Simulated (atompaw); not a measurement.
Building the PAW (atompaw) potential for S (Z = 16) (PBEsol, scalar-relativistic).

| Property | Result |
| --- | --- |
| Element | S (Z = 16) |
| Generator | atompaw 4.2.0.5 |
| Type | PAW |
| Functional | PBEsol |
| Relativity | scalar-relativistic |
| Frozen core | [Ne] |
| Valence charge | 6 |
| Reference configuration | 3s2 3p3 (charge +1) |
| Partial waves | 3s (bound): rc 1.25 bohr; 3s channel at 1 Ry: rc 1.25 bohr; 3p (bound): rc 1.35 bohr; 3p channel at 0.2 Ry: rc 1.35 bohr; 3d channel at 0.45 Ry: rc 1.40 bohr; 3d channel at 1.8 Ry: rc 1.40 bohr |
| Local potential | bessel scheme, radius 1.10 bohr |
| Core correction | smooth core density matched at 0.85 bohr |
| Augmentation charge | sinc compensation charge, radius 1.20 bohr; PAW radius 1.40 bohr; waves and projectors: custom polynom vanderbiltortho |

All-electron outer shells of the reference configuration (PBEsol, scalar-relativistic, ld1.x):

```csv
shell,level (eV),outermost node (bohr),outermost maximum (bohr)
3s,-27.56,0.60,1.39
3p,-16.76,0.58,1.55
```

Task: Does the generator finish with these settings?

Result: Yes, a potential is produced.

Task: Estimate the cutoffs (Ry, on a coarse ladder) from which the occupation-weighted sum of valence levels, in a spherical-Bessel basis at the reference potential, stays within 10 and 1 mRy of its value at 400 Ry.

Result: 35 Ry and 55 Ry.

Task: What does a ghost test show?

Result: Ghost state, extra bound levels that the all-electron valence spectrum of the same l lacks: s at -251.0 eV. A true bound ghost makes a file unfit for plane-wave use.

Task: Is the overlap operator S = 1 + Σ q|β⟩⟨β| positive definite (Bessel basis up to 400 Ry)?

Result: Yes: its lowest eigenvalue is 0.35 (s channel).

The atompaw run behind this took 1.1 s (wall time) on one thread (processor not recorded).
